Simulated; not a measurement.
The numbers below are computed, except where a source is named.
Ca II, configuration [Ne] 3s2 3p4 4s1 4p2 (not the ground configuration). Code: a radial shooting solver on a logarithmic mesh with Libxc functionals. Model: Dirac Kohn-Sham, PBEsol, spin-unpolarised, spherical densities, finite nucleus; open shells fill j = l - 1/2 first; Fermi nuclear charge, rms radius 3.4776 fm.

Unscreened Slater integrals over Kohn-Sham orbitals (eV). Large and small components are both included. Empty in this configuration: 3d3/2.

| integral | value |
|---|---|
| F0(4p1/2,4p1/2) | 7.0358 |
| F0(4p1/2,4s1/2) | 7.5080 |
| G1(4p1/2,4s1/2) | 5.0029 |
| F0(4p1/2,3p3/2) | 9.0446 |
| G2(4p1/2,3p3/2) | 0.61092 |
| F0(4p1/2,3p1/2) | 9.0499 |
| G0(4p1/2,3p1/2) | 0.51482 |
| F0(4p1/2,3d3/2) | 8.8781 |
| G1(4p1/2,3d3/2) | 0.93552 |
| F0(4s1/2,4s1/2) | 8.1232 |
| F0(4s1/2,3p3/2) | 10.253 |
| G1(4s1/2,3p3/2) | 0.79543 |
| F0(4s1/2,3p1/2) | 10.259 |
| G1(4s1/2,3p1/2) | 0.79123 |
| F0(4s1/2,3d3/2) | 10.031 |
| G2(4s1/2,3d3/2) | 1.3264 |
| F0(3p3/2,3p3/2) | 20.767 |
| F2(3p3/2,3p3/2) | 10.514 |
| F0(3p3/2,3p1/2) | 20.822 |
| G2(3p3/2,3p1/2) | 10.538 |
| F0(3p3/2,3d3/2) | 19.162 |
| F2(3p3/2,3d3/2) | 9.3002 |
| G1(3p3/2,3d3/2) | 11.567 |
| G3(3p3/2,3d3/2) | 7.0680 |
| F0(3p1/2,3p1/2) | 20.877 |
| F0(3p1/2,3d3/2) | 19.208 |
| G1(3p1/2,3d3/2) | 11.600 |
| F0(3d3/2,3d3/2) | 17.898 |
| F2(3d3/2,3d3/2) | 8.5754 |

Timing: the run behind this took 0.08 s of wall time on one thread (processor not recorded).
